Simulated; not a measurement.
A nudged elastic band was laid between two geometries of CH₈AlClSi₂ (13 atoms, charge 0, multiplicity 1).

Level of theory: RKS revPBE-D4/6-31G.

- movable images: 7
- climbing image: yes
- spring: 5.0 eV/Å²
- optimiser: quadratic models (default)
- start path: IDPP
- force threshold: 0.05 eV/Å
- iteration limit: 35
- end points: relaxed

Initial state:

```xyz
13
Properties=species:S:1:pos:R:3
Al -2.054 0.803 0.846
Si -0.317 -0.603 -0.248
Si 1.618 -1.380 0.892
C 0.273 0.866 -1.419
Cl -1.191 2.181 -1.393
H -1.555 1.804 2.019
H -3.627 0.557 0.555
H -0.805 -1.699 -1.184
H 1.262 -2.517 1.829
H 2.215 -0.254 1.713
H 2.683 -1.875 -0.069
H 1.126 1.446 -1.040
H 0.393 0.635 -2.486
```

Final state:

```xyz
13
Properties=species:S:1:pos:R:3
Al -2.119 0.743 0.659
Si -0.304 -0.592 -0.400
Si 1.436 -1.452 0.969
C 0.441 0.957 -1.372
Cl -0.499 2.533 -0.671
H -3.520 0.924 -0.133
H -1.956 1.200 2.204
H -0.648 -1.618 -1.471
H 0.930 -2.596 1.826
H 1.940 -0.355 1.887
H 2.613 -1.956 0.153
H 1.497 1.198 -1.190
H 0.209 0.979 -2.446
```

Task: What changes between the two ends?

Result: No bond is made or broken. The dihedral H6–Al1–Si2–Si3 goes from 31 to -160°.

Task: What energy profile does the band end with?

Result: The run converged. The highest image is number 4 of 0 to 8, 0.209 eV above the first end and 0.203 eV above the last; the last end lies 0.006 eV above the first. A vibrational analysis at the climbing image gives one clearly imaginary mode, 101i cm⁻¹: a first-order saddle point. Limits of this set-up: no polarisation functions.

```tsv
image	path coordinate (Å)	energy (eV)	dihedral H6–Al1–Si2–Si3 (°)
0	0.00	0.000	31
1	1.22	0.070	65
2	2.44	0.140	96
3	3.67	0.183	135
4	4.89	0.209	171
5	5.78	0.185	-166
6	6.66	0.097	-152
7	7.55	0.002	-146
8	8.44	0.006	-160
```

Task: What is the geometry of the highest image?

Result: 
```xyz
13
Properties=species:S:1:pos:R:3
Al -2.065 0.835 1.089
Si -0.364 -0.182 -0.407
Si 1.058 -1.769 0.659
C 0.824 1.144 -1.206
Cl -0.164 2.582 -1.973
H -2.992 2.076 0.623
H -2.265 0.204 2.573
H -1.048 -0.890 -1.570
H 0.242 -2.907 1.238
H 1.817 -1.107 1.794
H 2.074 -2.350 -0.306
H 1.492 1.608 -0.468
H 1.415 0.723 -2.032
```

Task: What are the harmonic wavenumbers there?

Result: 101i, 52, 78, 83, 89, 130, 210, 329, 381, 427, 470, 482, 515, 588, 626, 660, 685, 712, 809, 819, 890, 896, 1097, 1188, 1438, 1800, 1837, 2061, 2087, 2117, 2124, 3046, 3129 cm⁻¹.

Run time: 16 min on 1 thread of Arm Neoverse V1, on a shared host, peak memory 0.28 GiB.
